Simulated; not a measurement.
C6H9Cl3MnN3⁻ (relaxed from a model of fac-[MnCl3(NCMe)3]-, whose bonding it doesn't keep). Charge -1, multiplicity 6. Geometry PBE-D4/def2-SVP.

```xyz
22

C     3.713    1.315   -1.704
C     2.415    0.734   -2.007
C     0.464   -0.728    1.466
C     0.611   -1.969    2.201
C    -2.994    2.074    1.585
C    -2.925    1.339    0.333
Cl   -2.289   -2.207    0.254
Cl   -1.058    0.372   -2.593
Cl    1.302   -2.599   -1.188
Mn   -0.598   -1.254   -1.044
N     4.760    1.784   -1.458
N     0.313    0.231    0.803
N    -3.056    2.664    2.597
H     1.601    1.244   -1.454
H     2.376   -0.343   -1.728
H     2.181    0.815   -3.087
H     1.271   -2.628    1.598
H    -0.394   -2.440    2.244
H     1.023   -1.801    3.214
H    -2.906    0.240    0.514
H    -2.010    1.585   -0.242
H    -3.801    1.572   -0.304
```

Single mean-field runs in def2-TZVP are fitted with def2-universal-jkfit. At HF/STO-3G the charge -1 sextet is spin-contaminated (final ⟨S²⟩ up to 8.89, 8.75 for a pure state). In the sextet geometry the species has come apart into loosely held pieces.

(1) Estimate the α-spin orbital energies around the gap (eV) with HF/STO-3G, PBE-D4/def2-SVP, r2SCAN-D4/def2-TZVP, PBE0-D4/def2-SVP, ωB97M-V/def2-TZVP.

Answers

(1) 
```tsv
orbital	HF/STO-3G	PBE-D4/def2-SVP	r2SCAN-D4/def2-TZVP	PBE0-D4/def2-SVP	ωB97M-V/def2-TZVP
HOMO−9	-5.50	-4.01	-5.07	-6.27	-8.80
HOMO−8	-5.31	-3.69	-4.51	-5.43	-8.10
HOMO−7	-5.29	-3.60	-4.45	-5.22	-7.90
HOMO−6	-5.23	-3.57	-4.40	-5.12	-7.81
HOMO−5	-4.76	-3.06	-3.86	-4.62	-7.24
HOMO−4	-3.90	-2.63	-3.62	-4.49	-7.12
HOMO−3	-3.80	-2.53	-3.50	-4.35	-6.98
HOMO−2	-3.55	-2.41	-3.38	-4.24	-6.89
HOMO−1	-2.82	-1.77	-2.76	-3.76	-6.35
HOMO	-2.71	-1.63	-2.63	-3.63	-6.22
LUMO	10.38	1.76	1.61	2.68	4.51
LUMO+1	11.20	2.05	1.91	3.03	4.75
LUMO+2	12.39	2.81	2.78	3.49	4.93
LUMO+3	12.42	2.88	2.79	3.95	5.32
LUMO+4	12.44	2.90	2.85	3.95	5.57
LUMO+5	12.45	2.97	2.88	4.04	5.67
β HOMO	-4.76	-2.98	-3.75	-4.37	-6.94
β LUMO	10.57	0.79	0.80	2.16	3.76
```

Time and hardware: 5 timed runs behind this (inputs of 22 atoms) needed 3.9 to 13 s of wall time each (median 8 s), on one NVIDIA H100 GPU, with 2 threads of AMD EPYC 7R13. Of these: PBE-D4/def2-SVP single point, 6.5 s; r2SCAN-D4/def2-TZVP single point, 8 s; PBE0-D4/def2-SVP single point, 8 s; wB97M-V/def2-TZVP single point, 13 s. Launch command: `dft run in.yaml --threads 2 --pin off --events-out ev --progress --plain --max-ram 22528MiB --backend cuda --devices 0, --max-vram 18GiB`. Each time covers all that its run computed. The hosts and some GPUs were shared, so the times are rough. The program was a development build.
